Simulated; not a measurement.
`[AlH2][SiH2][SiH2][SiH3]` + `OCF` → `FCO[SiH3]` + `[AlH2][SiH2][SiH3]` at 700 K and 1 bar (cleavage of the Si–Si bond).

Calculated with an electronic-structure code (gas phase, PBE0-D4/def2-TZVP geometries, no zero-point term in ΔE). CCSD(T)/CBS is the MP2 limit (def2-TZVPP, def2-QZVPP) plus CCSD(T) − MP2 in def2-TZVPP, frozen cores. One conformer a species, not always the lowest. Close contacts that the SMILES don't draw, and that count in the energies: H···Al 2.01 Å in `[AlH2][SiH2][SiH2][SiH3]`.

| species | CCSD(T)/CBS energy (Eh) | H − E (kJ/mol) | S (J/(mol·K)) |
| --- | --- | --- | --- |
| `[AlH2][SiH2][SiH2][SiH3]` | -1114.63456 | 297.1 | 556.0 |
| `OCF` | -214.81254 | 157.9 | 312.7 |
| `FCO[SiH3]` | -505.12324 | 222.0 | 409.6 |
| `[AlH2][SiH2][SiH3]` | -824.34741 | 225.8 | 484.0 |

H − E and S are ideal-gas, rigid-rotor, harmonic terms from PBE0-D4/def2-TZVP, for one conformer and one mirror image of each species. 1 Eh = 2625.50 kJ/mol, R = 8.31446 J/(mol·K).

By hand: ΔE, ΔH, ΔS and ΔG.

ΔE = (-505.12324) + (-824.34741) − (-1114.63456) − (-214.81254) = -0.02355 Eh = -61.8 kJ/mol. Δ(H − E) = 222.0 + 225.8 − 297.1 − 157.9 = -7.2, so ΔH = -69.0 kJ/mol. ΔS = 409.6 + 484.0 − 556.0 − 312.7 = 24.9 J/(mol·K). ΔG = -69.0 − 700 × (24.9)/1000 = -86.4 kJ/mol.

By hand: the equilibrium constant, and the temperature at which ΔG would vanish if ΔH and ΔS stayed fixed.

log₁₀ K = −ΔG/(RT ln 10) = 6.4. ΔH and −TΔS have one sign here, so there is no such temperature.

ΔH outweighs TΔS. A doubt of 5 kJ/mol in ΔE shifts log₁₀ K by 0.4 here. Other conformers and mirror images would add mixing entropy, several J/(mol·K) or more a flexible species. Modes under 60 cm⁻¹, often nearly free rotors, make the harmonic entropy too high. These are equilibria of isolated gas molecules and say nothing of rates. Largest T1 diagnostic: 0.014 (customary marks: 0.02 for closed shells, 0.045 for open ones).

Wall-clock times of runs on species here (6 to 13 atoms): PBE0-D4/def2-TZVPP single point (4 runs), 0.9 to 5.5 s each; MP2/def2-QZVPP single point (4 runs), 4.3 to 34 s each; PBE0-D4/def2-TZVP relaxation (4 runs), 6.5 to 45 s each; CCSD(T)/def2-TZVPP single point (4 runs), 7.5 s to 2.7 min each; PBE0-D4/def2-TZVP vibrational analysis (4 runs), 24 s to 4 min each. They ran on 2 to 4 threads of Arm Neoverse V1 or Intel Xeon Platinum 8488C (where recorded). Some hosts were shared, so the times are rough. The program was a development build.
